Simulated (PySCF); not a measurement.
# Dipole response of At⁺ (astatine, charge +1)

[Xe] 4f14 5d10 6s2 6p4, high-spin 3P determinant. Calculation: PySCF 2.14, in aug-cc-pwCVTZ-PP with ECP60MDF (8s7p6d4f1g, 96 functions); scalar relativity through the core potential. Coupled (time-dependent) response in atomic units; α is the mean over directions.

| method | mean α (bohr³) | α xx, yy, zz | C₆ (like pair) | S(−4) |
| --- | --- | --- | --- | --- |
| LC-wPBE | 23.53 | 22.62, 25.34, 22.62 | 235.0 | 96.67 |

S(−4) is the Cauchy moment in α(ω) = α(0) + S(−4) ω² + …

Spin-orbit coupling is absent.

α(iu) at LC-wPBE:

```
u (hartree)  α(iu) (bohr³)
          0          23.53
     0.0500          23.29
      0.100          22.61
      0.200          20.31
      0.300          17.52
      0.500          12.56
      0.750          8.538
       1.00          6.192
       1.50          3.800
       2.00          2.646
       3.00          1.541
       5.00         0.7169
```

A single London oscillator, α(iu) = α/(1 + u²/ω²), gives C₆ = (3/4) ω α². Matching the computed C₆ needs ω = 4 × 235.0 / (3 × 23.53²) = 0.566 hartree.

For an ion, C₆ is the dispersion term alone; charge-induced terms of lower order in 1/R come first.

The components differ because the open shell of this determinant is not spherical; for a pure term their mean is the scalar polarisability.

Energies and moments cover only the electrons outside the core potential. Spin-orbit coupling is strong in this species (close to jj coupling), so the high-spin LS determinant is a model state, not a physical level.
